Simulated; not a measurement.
Mo(CH)(OtBu)3 (C₁₃H₂₈MoO₃). Total charge 0; singlet. Geometry PBE-D4/def2-SVP, basis def2-TZVP.

Cartesian coordinates in Å:
```
Mo -0.031 -0.137 0.258
C 0.117 0.584 -1.325
H 0.210 1.040 -2.326
O 0.107 -1.999 0.024
C 0.281 -2.941 -1.057
C 1.610 -2.643 -1.762
C 0.300 -4.327 -0.399
C -0.902 -2.802 -2.024
H 1.793 -3.362 -2.586
H 1.594 -1.618 -2.184
H 2.451 -2.712 -1.043
H 1.133 -4.396 0.328
H 0.429 -5.124 -1.160
H -0.649 -4.509 0.143
H -0.929 -1.776 -2.444
H -1.857 -2.987 -1.492
H -0.820 -3.525 -2.860
O -1.714 0.369 0.931
C -2.833 1.193 0.536
C -3.385 0.678 -0.799
C -3.870 1.048 1.657
C -2.349 2.643 0.412
H -4.258 1.279 -1.125
H -2.603 0.735 -1.582
H -3.705 -0.380 -0.701
H -4.177 -0.012 1.762
H -4.772 1.656 1.443
H -3.441 1.381 2.623
H -1.568 2.717 -0.372
H -1.914 2.987 1.372
H -3.184 3.321 0.143
O 1.379 0.551 1.299
C 2.492 1.458 1.139
C 3.425 0.904 0.055
C 1.952 2.840 0.752
C 3.190 1.499 2.505
H 4.309 1.559 -0.081
H 3.778 -0.109 0.332
H 2.884 0.834 -0.910
H 1.407 2.777 -0.211
H 2.777 3.573 0.645
H 1.251 3.211 1.526
H 3.535 0.485 2.791
H 2.490 1.859 3.284
H 4.068 2.176 2.480
```

| run | HOMO (eV) | LUMO (eV) |
| --- | --- | --- |
| A | -6.79 | -0.72 |
| B | -5.76 | -1.44 |
| C | -5.55 | -1.54 |
| D | -6.94 | -0.66 |
| E | -6.54 | -0.93 |
| F | -5.38 | -1.41 |

In the def2 sets Mo takes a core potential; there is no spin–orbit coupling. B3LYP takes the VWN-RPA correlation. Single mean-field runs in def2-TZVP are fitted with def2-universal-jkfit.

Q: The runs used B3LYP, BLYP, PBE, PBE0, r2SCAN, r2SCAN0. Estimate which is which.

A: A PBE0 (25 % exact exchange); B r2SCAN (0 % exact exchange); C PBE (0 % exact exchange); D r2SCAN0 (25 % exact exchange); E B3LYP (20 % exact exchange); F BLYP (0 % exact exchange). Exact exchange lowers occupied and raises empty levels; among semilocal functionals meta-GGAs tend to open the gap a little, and such runs are hard to tell apart. The gap grows from 3.96 eV (BLYP) to 6.28 eV (r2SCAN0). The restricted singlet is unstable towards broken spin symmetry in Hartree–Fock (as tested in another run); at PBE0-D4/def2-TZVP, r2SCAN-D4/def2-TZVP, PBE-D4/def2-TZVP, r2SCAN0-D4/def2-TZVP and others this wasn't settled.

Cost: 6 timed runs behind this (inputs of 45 atoms) took 11 to 16 s of wall time each (median 14 s), on one NVIDIA H100 GPU, with 2 threads of AMD EPYC 7R13. Among them: r2SCAN0-D4/def2-TZVP single point, 12 s; PBE-D4/def2-TZVP single point, 13 s; PBE0-D4/def2-TZVP single point, 16 s; r2SCAN-D4/def2-TZVP single point, 16 s. Launch command: `dft run in.yaml --threads 2 --pin off --events-out ev --progress --plain --max-ram 32768MiB --backend cuda --devices 0, --max-vram 18GiB`. The times give a sense of scale, and aren't a controlled comparison. The hosts and some GPUs were shared with other jobs. The program was a development build.
